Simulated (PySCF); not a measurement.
HS2, charge -1, multiplicity 1. Atoms are numbered in the order given.

```xyz
3

S      0.0127     1.0931     0.0000
S     -0.0888    -1.0083     0.0000
H      1.2187    -1.3575     0.0000
```
Charge -1, spin multiplicity 1.

Geometry optimised at B3LYP-D3(BJ)/def2-TZVPD. The spin state was assumed, not searched. The isomer is the one that the SMILES or the coordinates give; other isomers of the formula were not compared.

All values below come from PBE/def2-TZVPD (PySCF).

Mulliken values depend strongly on the basis, most of all with diffuse functions as here. Atomic charges (e):

| atom | meta-Löwdin | IAO | Mulliken |
|---|---|---|---|
| S1 | -0.78 | (withheld) | -0.74 |
| S2 | -0.26 | (withheld) | -0.36 |
| H3 | 0.04 | (withheld) | 0.10 |

Q: Complete the blanks. (Estimate from the structure and the level; the computed values follow.)

A: 
- S1, IAO: -0.82
- S2, IAO: -0.23
- H3, IAO: 0.05
